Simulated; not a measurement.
Pu8+, 86 electrons, occupied as [Hg] 5f3 6p3. Method: Dirac Kohn-Sham, PBEsol, spin-unpolarised, spherical densities, finite nucleus; open shells are shared between the two j in proportion to 2j + 1; Fermi nuclear charge, rms radius 5.8948 fm; computed with a radial shooting solver on a logarithmic mesh with Libxc functionals.

Unscreened Slater integrals over Kohn-Sham orbitals (hartree). Large and small components are both included. Empty in this configuration: 6d3/2.

F0(5f7/2,5f7/2): 0.80690
F2(5f7/2,5f7/2): 0.41496
F4(5f7/2,5f7/2): 0.27534
F6(5f7/2,5f7/2): 0.20369
F0(5f7/2,5f5/2): 0.81285
F2(5f7/2,5f5/2): 0.41775
F4(5f7/2,5f5/2): 0.27714
G2(5f7/2,5f5/2): 0.41722
G4(5f7/2,5f5/2): 0.27685
G6(5f7/2,5f5/2): 0.20480
F0(5f7/2,6p3/2): 0.64588
F2(5f7/2,6p3/2): 0.29142
G2(5f7/2,6p3/2): 0.17082
G4(5f7/2,6p3/2): 0.13294
F0(5f7/2,6p1/2): 0.69385
G4(5f7/2,6p1/2): 0.17337
F0(5f7/2,6d3/2): 0.56932
F2(5f7/2,6d3/2): 0.22476
G3(5f7/2,6d3/2): 0.094835
G5(5f7/2,6d3/2): 0.075428
F0(5f5/2,5f5/2): 0.81897
F2(5f5/2,5f5/2): 0.42079
F4(5f5/2,5f5/2): 0.27916
F0(5f5/2,6p3/2): 0.64839
F2(5f5/2,6p3/2): 0.28934
G2(5f5/2,6p3/2): 0.16541
G4(5f5/2,6p3/2): 0.12941
F0(5f5/2,6p1/2): 0.69705
G2(5f5/2,6p1/2): 0.22586
F0(5f5/2,6d3/2): 0.57104
F2(5f5/2,6d3/2): 0.22243
G1(5f5/2,6d3/2): 0.10657
G3(5f5/2,6d3/2): 0.091733
F0(6p3/2,6p3/2): 0.57260
F2(6p3/2,6p3/2): 0.31698
F0(6p3/2,6p1/2): 0.59942
G2(6p3/2,6p1/2): 0.31263
F0(6p3/2,6d3/2): 0.52115
F2(6p3/2,6d3/2): 0.27751
G1(6p3/2,6d3/2): 0.33237
G3(6p3/2,6d3/2): 0.21319
F0(6p1/2,6p1/2): 0.63310
F0(6p1/2,6d3/2): 0.53875
G1(6p1/2,6d3/2): 0.27963
F0(6d3/2,6d3/2): 0.48462
F2(6d3/2,6d3/2): 0.26612

The run behind this took 0.32 s on one thread (processor not recorded).
